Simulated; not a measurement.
A set of 12 reactions (group exchange), with CCSD(T)/CBS values in kJ/mol:

```json
{"reaction": "`F[CH]([SiH3])[GaH2]` + `NC(N)(N)F` → `NC(N)(N)[SiH3]` + `F[CH](F)[GaH2]`", "ΔE": "79.5"}
{"reaction": "`C[SiH2][Se]C#N` + `O=Cc1cccs1` → `C[SiH2][Se]C=O` + `N#Cc1cccs1`", "ΔE": "-4.0"}
{"reaction": "`OB[TeH]` + `COCF` → `COC(F)[TeH]` + `BO`", "ΔE": "101.4"}
{"reaction": "`F[Si](F)(Cl)Cl` + `C=CC(=C)F` → `C=C[Si](F)(F)Cl` + `C=C(F)Cl`", "ΔE": "143.0"}
{"reaction": "`[OH][GeH2][SiH](O)O` + CH₄ → `C[SiH](O)[GeH2][OH]` + H₂O", "ΔE": "115.4"}
{"reaction": "`FB[SiH3]` + `FCCl` → `FBC(F)Cl` + SiH₄", "ΔE": "-27.5"}
{"reaction": "`C=C[Se]CO` + `CF` → `OC[Se]CF` + `C=C`", "ΔE": "-0.9"}
{"reaction": "`F[Si](F)(Cl)Cl` + `CC(=O)OC(C)C` → `CC(=O)O[Si](F)(Cl)Cl` + `CC(C)F`", "ΔE": "60.4"}
{"reaction": "`O=C[SiH2]F` + `CCN` → `NCC[SiH2]F` + `C=O`", "ΔE": "-20.5"}
{"reaction": "`C=CC(=C)Cl` + `F[SiH](F)Cl` → `C=C[Si](F)(F)Cl` + `C=CCl`", "ΔE": "-13.9"}
{"reaction": "`C=C=C(F)BC` + `COC` → `CBCOC` + `C=C=CF`", "ΔE": "37.4"}
{"reaction": "`CSB(C)O` + `CF` → `CSB(O)CF` + CH₄", "ΔE": "9.8"}
```

Gas-phase electronic energies from the program, PBE0-D4/def2-TZVP geometries. CCSD(T)/CBS adds triple-zeta CCSD(T) − MP2 to the extrapolated MP2 energy (def2 sets, frozen cores). This one scheme is used for every species. Functionals use def2-TZVPP. B3LYP here is the variant with VWN-RPA as its local correlation; programs differ in this. def2 core potentials past Kr. For Ga, Ge, Se, Te outer-core shells are correlated without core-valence functions, which leaves a few kJ/mol of doubt a bond. Scalar relativity is left out up to krypton. One conformer a species, not always the lowest.

Question: Give the mean, mean absolute and largest difference (level minus CCSD(T)/CBS, kJ/mol) for: PBE-D4, r2SCAN-D4, B3LYP-D4, ωB97X-V, ωB97M-V, B2PLYP, r2SCAN, PBE0, B3LYP, HF/def2-TZVPP, CCSD/def2-TZVPP, MP2/def2-QZVPP, SCS-MP2/def2-QZVPP, CCSD/CBS(def2). (An estimate is asked.)

Answer: Computed: 
```tsv
level	mean	mean absolute	largest
PBE-D4	-2.4	5.1	-12.5
r2SCAN-D4	0.2	3.9	-9.6
B3LYP-D4	-1.4	3.7	-8.6
ωB97X-V	-1.1	2.7	-5.9
ωB97M-V	-1.8	3.2	-6.0
B2PLYP	0.6	2.6	8.7
r2SCAN	0.5	4.2	-10.1
PBE0	0.1	3.0	8.3
B3LYP	-0.2	3.7	8.7
HF/def2-TZVPP	3.4	6.6	13.5
CCSD/def2-TZVPP	0.3	1.8	4.1
MP2/def2-QZVPP	1.8	3.2	6.2
SCS-MP2/def2-QZVPP	1.2	2.0	4.2
CCSD/CBS(def2)	0.3	1.4	-2.8
```

The largest T1 diagnostic in the set is 0.015, for `C=O` (customary mark 0.02).

CCSD(T)/CBS is a level of theory with its own doubt, and the functionals carry their triple-zeta basis error, so these figures describe this set and don't rank the functionals.

Wall times of runs on species here (3 to 17 atoms): PBE-D4/def2-TZVPP single point (44 runs), 0.25 to 12 s each on 2 to 4 threads, plus one NVIDIA H100 GPU for 3 of the runs; B97M-V/def2-TZVPP single point (34 runs), 0.55 to 23 s each on 2 to 4 threads, plus one NVIDIA H100 GPU for 2 of the runs; CCSD(T)/def2-QZVPP single point (10 runs), 1.4 to 41 s each on 2 to 4 threads, plus one NVIDIA H100 GPU for 2 of the runs; PBE0-D4/def2-TZVP vibrational analysis (33 runs), 0.8 s to 8.1 min each on 2 to 4 threads, plus one NVIDIA H100 GPU for 2 of the runs. They ran on various AMD EPYC, Arm Neoverse and Intel Xeon processors (where recorded). Some hosts and some GPUs were shared, and the program was a development build.
